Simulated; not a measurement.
Reactions of CdFH₂N, SMILES `[NH2][Cd][F]`.

Computed with an electronic-structure code on PBE0-D4/def2-TZVP structures; ΔE is electronic, products minus reactants. CCSD(T)/CBS adds triple-zeta CCSD(T) − MP2 to the extrapolated MP2 energy (def2 sets, frozen cores). This one scheme is used for every species. DFT in def2-TZVPP. def2 core potentials past Kr. For Br, Cd, Ge, Se, W outer-core shells are correlated without core-valence functions, which leaves a few kJ/mol of doubt a bond. Scalar relativity is left out up to krypton. One conformer a species, not always the lowest.

```
                                                                                 reaction  MP2/CBS(def2) (kJ/mol)  r2SCAN-D4 (kJ/mol)  ωB97M-V (kJ/mol)  B2PLYP (kJ/mol)
                                             `[NH2][Cd][F]` + H₂O → `[NH2][Cd][OH]` + H–F                      26                  38                38               34
                                  `[NH2][Cd][F]` + `C=C(S)Cl` → `[F][Cd][Cl]` + `C=C(N)S`                    -133                -142              -146             -138
                    `[NH2][Cd][F]` + `CO[Si](C)(N)O` → `[NH2][Cd][NH2]` + `CO[Si](C)(O)F`                     -54                 -44               -44              -50
`[NH2][Cd][F]` + `[CH3][W]([OH])(=[S])=[S]` → `[CH3][Cd][F]` + `[NH2][W]([OH])(=[S])=[S]`                     -91                 -93               -89              -91
        `[NH2][Cd][F]` + `CC(C)[O][Ge][O]C(C)C` → `CC(C)[O][Cd][NH2]` + `CC(C)[O][Ge][F]`                       8                   4                 3                4
                              `[NH2][Cd][F]` + `CSC#C[SeH]` → `C[S][Cd][F]` + `NC#C[SeH]`                     -45                 -54               -62              -52
                                               `[NH2][Cd][F]` + H₂O → `[OH][Cd][F]` + NH₃                      -3                 -11                -9              -10
                   `[NH2][Cd][F]` + `CC(C)[SiH](F)F` → `C[CH](C)[Cd][NH2]` + `F[SiH](F)F`                     -93                 -74               -72              -82
                        `[NH2][Cd][F]` + `[Cl][Ge][Br]` → `[NH2][Cd][Br]` + `[F][Ge][Cl]`                     -94                 -87               -97              -92
                        `[NH2][Cd][F]` + `C[S][Zn][OH]` → `[NH2][Cd][OH]` + `C[S][Zn][F]`                      -3                   2                 2                0
```

(1) Give the CCSD(T)/CBS values in the same order. (Estimate.)

Largest T1 diagnostic: 0.022, for `[CH3][W]([OH])(=[S])=[S]`.

Results:

(1) Computed: 33, -139, -47, -85, 9, -52, -7, -80, -93, -1 kJ/mol.

Wall-clock times of runs on species here (2 to 23 atoms): PBE0-D4/def2-TZVPP single point (29 runs), 0.15 to 15 s each on 2 to 4 threads, plus one NVIDIA H100 GPU for 6 of the runs; B97M-V/def2-TZVPP single point (25 runs), 0.45 to 32 s each on 2 to 4 threads, plus one NVIDIA H100 GPU for 3 of the runs; PBE0-D4/def2-TZVP relaxation (29 runs), 0.76 s to 1.7 min each on 2 to 4 threads, plus one NVIDIA H100 GPU for 7 of the runs; PBE0-D4/def2-TZVP vibrational analysis (23 runs), 0.8 s to 2.6 min each on 2 to 4 threads, plus one NVIDIA H100 GPU for 2 of the runs. They ran on various AMD EPYC, Arm Neoverse and Intel Xeon processors (where recorded). Some hosts and some GPUs were shared, so the times are rough. The program was a development build.
